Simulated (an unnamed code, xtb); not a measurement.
Relative energy of two structures of C2H5AlBBr

We compare X, a singlet given by its coordinates, with Y, `CB=[CH][AlH][Br]`, a singlet. Both are isolated molecules in the gas phase, relaxed with B3LYP-D3(BJ)/def2-SVP; the shapes shown needn't be the lowest conformers.

X (Å):

```xyz
10

C     0.0649    0.6062   -0.3751
C    -0.6627   -0.4051    1.8803
Al   -1.7220    0.3131    0.3888
B     0.3586    0.5447    1.1639
Br   -3.8861    0.5692   -0.1946
H     0.4713    1.3818   -1.0314
H     0.1538   -0.3897   -0.8638
H     0.9941    1.3915    1.7486
H    -0.6087   -1.4498    1.5004
H    -0.8176   -0.4093    2.9635
```

Close contacts (Å): C1–Al3 1.97, C1–B4 1.57, C2–Al3 1.97, C2–B4 1.57, Al3–B4 2.23, Al3–Br5 2.26, C1–H6 1.09, C1–H7 1.11, C2–H9 1.11, C2–H10 1.09, B4–H8 1.21.

Y (Å):

```yaml
atoms:
  - { symbol: C, position_ang: [0.5648, -1.1014, 0.6174] }
  - { symbol: C, position_ang: [0.0368, 0.5737, -1.6980] }
  - { symbol: Al, position_ang: [-0.5937, -0.5555, 2.0246] }
  - { symbol: B, position_ang: [0.3742, -0.3475, -0.5276] }
  - { symbol: Br, position_ang: [-2.0518, 1.1694, 1.6326] }
  - { symbol: H, position_ang: [-0.6365, -1.1997, 3.4612] }
  - { symbol: H, position_ang: [-0.7661, 1.2516, -1.3553] }
  - { symbol: H, position_ang: [0.8940, 1.1945, -2.0047] }
  - { symbol: H, position_ang: [1.2553, -1.9248, 0.8142] }
  - { symbol: H, position_ang: [-0.3402, 0.0202, -2.5729] }
```

Task: Which of the two would you expect CCSD(T)/def2-SVP + ΔMP2/def2-TZVPP electronic energies to favour?

Result: Structure X; the calculation gives E(Y) − E(X) = +0.291 eV.

How the difference moves with the method:

```
                             level               geometry  E(Y) − E(X) (eV)  departure from the last row (eV)  job, with rough time for the two
             B3LYP-D3(BJ)/def2-SVP  B3LYP-D3(BJ)/def2-SVP              +0.158                            −0.133             optimisation, 2.1 min
                       HF/def2-SVP  B3LYP-D3(BJ)/def2-SVP              +0.026                            −0.265           part of the CCSD(T) run
                      MP2/def2-SVP  B3LYP-D3(BJ)/def2-SVP              +0.313                            +0.022           part of the CCSD(T) run
                  CCSD(T)/def2-SVP  B3LYP-D3(BJ)/def2-SVP              +0.260                            −0.031                      single point
CCSD(T)/def2-SVP + ΔMP2/def2-TZVPP  B3LYP-D3(BJ)/def2-SVP              +0.291                                                  single point, 49 s
```

The levels shown agree on the order. The largest departure from CCSD(T)/def2-SVP + ΔMP2/def2-TZVPP is that of HF/def2-SVP, 0.265 eV. Levels run at GFN2-xTB geometries aren't shown. The last row adds to CCSD(T) the change of the MP2 difference between the two basis sets, here +0.031 eV.

With harmonic frequencies from B3LYP-D3(BJ)/def2-SVP (ideal gas, rigid rotor, one conformer each, 400 K, 1 atm): on the last row, ΔE + ΔZPE = +0.234, ΔH = +0.269, ΔG = +0.150 eV.

The correlated steps freeze 17 core orbitals; the filled d shell of Br is correlated, in a basis made for valence electrons. Run with the unnamed code; the last row on 2 threads of Arm Neoverse V1 on a shared host.

Hardware: 14 timed runs behind this (inputs of 10 atoms), on 2 threads of Arm Neoverse V1. The machines were shared, and the unnamed code was a development build.
